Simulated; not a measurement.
Task: Method: scalar-relativistic Kohn-Sham, LB94 model potential, spin-polarised, spherical densities, finite nucleus; open shells are filled with parallel spins first (spin-orbit coupling, left out, can overturn this in heavy ions); Fermi nuclear charge, rms radius of each element as measured or else 0.836 A^(1/3) + 0.57 fm; computed with a radial shooting solver on a logarithmic mesh with Libxc functionals. Response by self-consistent Sternheimer equations with the Hartree and adiabatic LDA kernel, the relativistic mass of each level held fixed and spin-orbit coupling left out. For heavy and open-shell atoms this level of theory can miss by tens of per cent. Estimate the static dipole polarisabilities of Pa+ ([Rn] 5f2 7s2) and Kr ([Kr]) and the C6 coefficients of the three pairs.

Result: alpha = 71.34 and 16.93 bohr^3; C6 = 902.2 (Pa+-Pa+), 319.3 (Pa+-Kr), 130.0 (Kr-Kr) hartree bohr^6.

Run times: of two timed runs behind this, the shorter took 1.2 s of wall time and the longer 3.3 s, on one thread (processor not recorded).
